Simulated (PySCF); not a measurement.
# Telling isomers of C6H9FOSi apart by NMR

[PySCF 2.14: GIAO PBE0/pcSseg-1 shieldings; geometry from GFN2-xTB; isolated molecule; relativity neglected; one conformer; rapidly exchanging positions averaged]

Scale: TMS for 1H, 13C (reference shieldings calculated alike). Splittings of carbon signals by F and P are missing where no couplings were computed. Where no couplings were computed, multiplicities follow the n + 1 count of equivalent neighbours, and m marks all less simple cases (inequivalent or close neighbours, rings, F or P nearby). Shifts are as computed. Against solution values, carbons near 30 ppm lie about +3 ppm off and those near 130 ppm about +5 ppm. Of 1309 compounds with measured shifts, 239 miss one by over three times the rms of a fit or turn the order of signals round; such compounds aren't used in these exercises.

(1) Tabulate the signals of `C=C(C)[SiH2]/C(F)=C\C=O`, `C=C(C)[C@]1(O[SiH3])C=C1F` and their relative energies.

(2) What is the quickest way to tell C=C(C)[SiH2]/C(F)=C\C=O from C=C(C)[C@]1(O[SiH3])C=C1F?

Results:

(1) 
```json
{"SMILES": "C=C(C)[SiH2]/C(F)=C\\C=O", "carbon types": "2×C 2×CH 1×CH2 1×CH3", "δC": "201.3, 193.4, 146.9, 140.7, 134.6, 27.1", "δH": "9.90 (m, 1H), 6.59 (m, 1H), 6.42 (br s, 1H), 5.89 (br s, 1H), 4.84 (m, 2H), 2.14 (s, 3H)", "E rel. (kcal/mol)": "0.0"}
{"SMILES": "C=C(C)[C@]1(O[SiH3])C=C1F", "carbon types": "3×C 1×CH 1×CH2 1×CH3", "δC": "169.7, 150.6, 122.4, 97.5, 74.3, 25.5", "δH": "5.94 (br s, 1H), 5.89 (m, 1H), 5.68 (br s, 1H), 4.79 (s, 3H), 1.65 (s, 3H)", "E rel. (kcal/mol)": "28.4"}
```

Energies are electronic energies at PBE0/pcSseg-1 on these geometries, without zero-point or thermal terms, each for the one conformer computed, which needn't be the lowest.

(2) Both give the same number of carbon signals, but DEPT or the intensities differ. The first has an aldehyde carbonyl carbon (CH) at 193.4 ppm, the second a three-membered-ring carbon (C) at 74.3 ppm. Their most deshielded carbons lie at 201.3 and 169.7 ppm. In the proton spectra the most deshielded non-exchanging signals are 9.90 (m, 1H) and 5.94 (br s, 1H).

Of two timed runs behind this (PBE0/pcSseg-1 NMR shielding; inputs of 18 atoms), the shorter took 70 s of wall time and the longer 81 s, on one thread of Arm Neoverse N1. The hosts were shared with other jobs, which can slow a run.
